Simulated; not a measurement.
Calculated with an electronic-structure code (gas phase, PBE0-D4/def2-TZVP geometries, no zero-point term in ΔE). CCSD(T)/CBS adds triple-zeta CCSD(T) − MP2 to the extrapolated MP2 energy (def2 sets, frozen cores). DFT in def2-TZVPP. B3LYP here is the variant with VWN-RPA as its local correlation; programs differ in this. Each species was taken in one conformer, which may not be the lowest.

`CCB(C)[SiH3]` + `C=CC(=O)O` → `C=CC(=O)OCC` + `CB[SiH3]`  (substitution at a C–B bond)

| level | ΔE (kcal/mol) | difference from CCSD(T)/CBS |
| --- | --- | --- |
| PBE-D4 | 17.1 | 0.5 |
| r2SCAN-D4 | 16.3 | -0.3 |
| PBE0-D4 | 17.3 | 0.7 |
| B3LYP-D4 | 15.6 | -1.0 |
| ωB97X-V | 15.0 | -1.6 |
| ωB97M-V | 16.3 | -0.3 |
| B2PLYP | 15.2 | -1.4 |
| PBE | 16.4 | -0.2 |
| r2SCAN | 16.1 | -0.5 |
| PBE0 | 16.7 | 0.1 |
| B3LYP | 14.5 | -2.1 |
| HF/def2-TZVPP | 12.6 | -4.0 |
| MP2/def2-TZVPP | 17.4 | 0.8 |
| SCS-MP2/def2-TZVPP | 15.8 | -0.8 |
| CCSD/def2-TZVPP | 15.8 | -0.8 |
| CCSD(T)/def2-TZVPP | 15.9 | -0.7 |
| HF/def2-QZVPP | 12.6 | -4.0 |
| MP2/def2-QZVPP | 17.8 | 1.2 |
| SCS-MP2/def2-QZVPP | 16.2 | -0.4 |
| HF/CBS(def2) | 12.6 | -4.0 |
| MP2/CBS(def2) | 18.1 | 1.5 |
| CCSD/CBS(def2) | 16.5 | -0.1 |
| CCSD(T)/CBS | 16.6 | 0 |

Largest T1 diagnostic among the species: 0.015.

In def2-TZVPP, CCSD(T) changes the Hartree–Fock value by +3.3 kcal/mol (the triples alone add +0.1 kcal/mol) and MP2 changes it by +4.8 kcal/mol. The D4 term adds +1.1 kcal/mol with B3LYP and +0.6 kcal/mol with PBE0; it sums over pairs of atoms, weighted by their polarisabilities, and B3LYP, whose exchange is more repulsive, gets the larger term.

CCSD(T)/CBS has its own doubt, a few kJ/mol and more with outer-core shells, so smaller differences from it don't rank the levels.

Wall-clock times of runs on species here (9 to 16 atoms): PBE0-D4/def2-TZVPP single point (4 runs), 0.65 to 4.4 s each on 2 to 4 threads, plus one NVIDIA H100 GPU for one of the runs; PBE0-D4/def2-TZVP vibrational analysis (2 runs), 27 s to 1.8 min each on 2 to 4 threads. They ran on various AMD EPYC and Intel Xeon processors (where recorded). Some hosts and some GPUs were shared with other jobs. The program was a development build.
